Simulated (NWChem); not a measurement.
```json
[
 {"": "A", "SMILES": "[OH][Sb]([OH])[F]", "formula": "SbH2O2F", "geometry optimised at": "PBE0/def2-SVP"},
 {"": "B", "SMILES": "N[Te]O", "formula": "NH3TeO", "geometry optimised at": "PBE0/def2-SVP"},
 {"": "C", "SMILES": "F[SiH3]", "formula": "SiH3F", "geometry optimised at": "PBE0/def2-SVP"},
 {"": "D", "SMILES": "[F][TiH3]", "formula": "TiH3F", "geometry optimised at": "PBE0/def2-SVP"}
]
```

Question: Rank by static isotropic polarisability, lowest first, as NWChem gives it at PBE0/def2-SVPD; def2 core potentials past Kr. Flexible species stand in one conformer each, which need not be the lowest.

Answer: C (28.7 bohr³), D (43.3 bohr³), A (47.0 bohr³), B (55.1 bohr³)
